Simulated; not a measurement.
**Four-centre ligand exchange**

Start structure (CH7FOSi, singlet), relaxed at PBE0-D4/def2-TZVP:

```
11
angstrom
Si -0.1145 -0.5130 -0.8658
O 1.0756 0.6507 -0.6871
H 0.5037 -1.7476 -1.4201
H -1.1302 -0.0265 -1.8380
C -0.8260 -0.7720 0.8209
H 0.9962 1.7000 0.5953
F 0.8586 2.2524 1.3464
H 1.5582 0.9328 -1.4657
H -0.0676 -1.1550 1.5072
H -1.6483 -1.4906 0.7809
H -1.2056 0.1688 1.2258
```

The step: CH₆OSi ([CH3][SiH2][OH]) + HF → CH₅FSi ([CH3][SiH2][F]) + H₂O; bonds formed: Si1–F7, O2–H6; bonds broken: Si1–O2, H6–F7. Computed with an electronic-structure code (basis: def2-TZVPP and def2-QZVPP); correlated methods freeze the cores. Extrapolation: Hartree–Fock as exp(−7.88 √X), correlation as X^−2.97. Energies below are by CCSD(T) at an estimated basis limit (MP2 extrapolated from triple and quadruple zeta, plus CCSD(T) − MP2 in triple zeta).

Problem. What are the electronic barrier and the energy of the step, from the start structure to the end structure? (To be estimated.)

Solution. The calculation gives: Barrier 1.249 eV; step energy -0.258 eV (downhill); reverse barrier, their difference, 1.507 eV. Barrier and step energy count from the start structure, the reverse barrier from the end structure.

The saddle point: One imaginary mode of 516i cm⁻¹.
```json
{"pair": "Si1–F7", "start (Å)": "3.67", "saddle (Å)": "1.95", "end (Å)": "1.62"}
{"pair": "O2–H6", "start (Å)": "1.66", "saddle (Å)": "1.08", "end (Å)": "0.96"}
{"pair": "Si1–O2", "start (Å)": "1.67", "saddle (Å)": "1.85", "end (Å)": "3.43"}
{"pair": "H6–F7", "start (Å)": "0.94", "saddle (Å)": "1.29", "end (Å)": "2.09"}
```

Zero-point energy (harmonic, PBE0-D4): ZPE is 2.184 eV at the start and 2.156 eV at the saddle, so the barrier goes from 1.249 to 1.220 eV.

The T1 diagnostic stays at or below 0.012.

Steps of this kind, hydrogen fluoride cutting a network bond, underlie vapour etching and the fluorination step of atomic layer etching.

Labels in which every atom is bracketed show which atoms are joined, not bond orders.

For scale, one of the runs: CCSD(T)/def2-TZVPP, 233 basis functions, launched by `dft run in.yaml --threads 4 --pin off --events-out ev --progress --plain --max-ram 9574MiB`. Time: 94 s of wall clock on 4 CPU threads of an Arm Neoverse V1; the host was shared. Peak host memory: 4.2 GiB.
